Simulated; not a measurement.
Ra I, 88 electrons, occupied as [Rn] 7s2 (the NIST ground configuration). Method: scalar-relativistic Kohn-Sham, LDA (Slater exchange, Perdew-Wang correlation), spin-polarised, spherical densities, finite nucleus; Fermi nuclear charge, rms radius 5.7211 fm; hard spherical wall at 3.5 bohr; computed with a radial shooting solver on a logarithmic mesh with Libxc functionals.

Normalised radial functions P(r) = r R(r), r in bohr:

r	6s
0.0007562	0.0434
0.0009925	0.0522
0.001313	0.0625
0.001724	0.0736
0.002281	0.0857
0.003018	0.0975
0.003961	0.1070
0.005241	0.1124
0.006879	0.1099
0.009102	0.0947
0.01204	0.0623
0.01581	0.0117
0.02092	-0.0566
0.02745	-0.1248
0.03633	-0.1684
0.04806	-0.1468
0.06309	-0.0407
0.08347	0.1255
0.1096	0.2369
0.145	0.1650
0.1918	-0.1031
0.2518	-0.3256
0.3331	-0.2139
0.4373	0.2025
0.5785	0.4979
0.7655	0.2487
1.005	-0.3707
1.329	-0.8595
1.745	-0.8841
2.309	-0.5721
3.055	-0.1842

6s: eigenvalue -20.311 eV, 5 radial nodes at r = 0.0167, 0.0678, 0.174, 0.387, 0.860 bohr, <r> = 1.67 bohr, 90 % of the charge inside 2.36 bohr.

Cost: the run behind this took 0.36 s (wall time) on one thread (processor not recorded).
